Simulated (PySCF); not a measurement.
Molecule: `InChI=1S/CHBr2F/c2-1(3)4/h1H`.

Bonds (- single, = double, # triple, : aromatic): F1-C2 1.330 Å, C2-Br3 1.931 Å, C2-Br4 1.930 Å. C2 carries H5.

Geometry PBE0-D3(BJ)/def2-SVP throughout; GIAO in PySCF 2.14, gas phase, one conformer, non-relativistic; equivalent atoms averaged; basis pcSseg-2.

(1) How do the absolute shieldings σ depend on the functional? (ppm; last column core-seconds on shared hosts with different chips, so compare them loosely)

(2) Which nucleus moves most, in ppm?

Answers

(1) 
| functional | kind | F1 | C2 | Br3/Br4 | H5 | core-s |
| --- | --- | --- | --- | --- | --- | --- |
| HF | Hartree–Fock | 322.1 | 88.4 | 1913.2 | 24.45 | 10 |
| LDA | LDA | 230.5 | 43.5 | 1526.6 | 22.24 | 17 |
| PBE | GGA | 231.9 | 46.9 | 1581.5 | 22.73 | 20 |
| BLYP | GGA | 228.9 | 40.2 | 1510.7 | 22.93 | 19 |
| BP86 | GGA | 232.8 | 46.4 | 1567.5 | 22.80 | 20 |
| OPBE | GGA | 244.0 | 57.1 | 1687.5 | 22.79 | 25 |
| KT2 | GGA | 226.7 | 54.6 | 1611.7 | 22.62 | 20 |
| KT3 | GGA | 234.1 | 54.6 | 1632.4 | 22.88 | 20 |
| B97-D | GGA | 238.6 | 47.5 | 1560.1 | 22.98 | 20 |
| B3LYP | global hybrid | 254.5 | 50.7 | 1601.3 | 23.28 | 14 |
| PBE0 | global hybrid | 262.5 | 59.3 | 1690.0 | 23.21 | 20 |
| mPW1PW91 | global hybrid | 263.9 | 58.4 | 1681.4 | 23.28 | 14 |
| WP04 | global hybrid | 261.4 | 37.7 | 1516.4 | 23.74 | 17 |
| B97-2 | global hybrid | 262.3 | 58.6 | 1673.0 | 23.31 | 17 |
| BHandHLYP | global hybrid | 284.0 | 65.2 | 1720.0 | 23.73 | 19 |
| CAM-B3LYP | range-separated hybrid | 271.3 | 58.7 | 1632.7 | 23.49 | 26 |
| wB97X-D | range-separated hybrid | 274.5 | 63.1 | 1682.6 | 23.59 | 26 |
| LC-wPBE | range-separated hybrid | 291.2 | 69.9 | 1717.4 | 23.77 | 32 |

(2) Br3/Br4 (bromine bonded to C): from 1510.7 ppm with BLYP to 1913.2 ppm with HF. The smallest spread is 2.21 ppm, at H5. Proton shifts span only some 12 ppm, so a few tenths of a ppm matter as much there as several ppm in carbon.

Relativistic effects, spin–orbit coupling among them, are left out; they matter for Br and for the light atoms bonded to it.

Hardware used for the timed runs behind this: one thread of Arm Neoverse V1 or Arm Neoverse V2 (where recorded). Some machines were shared with other jobs.
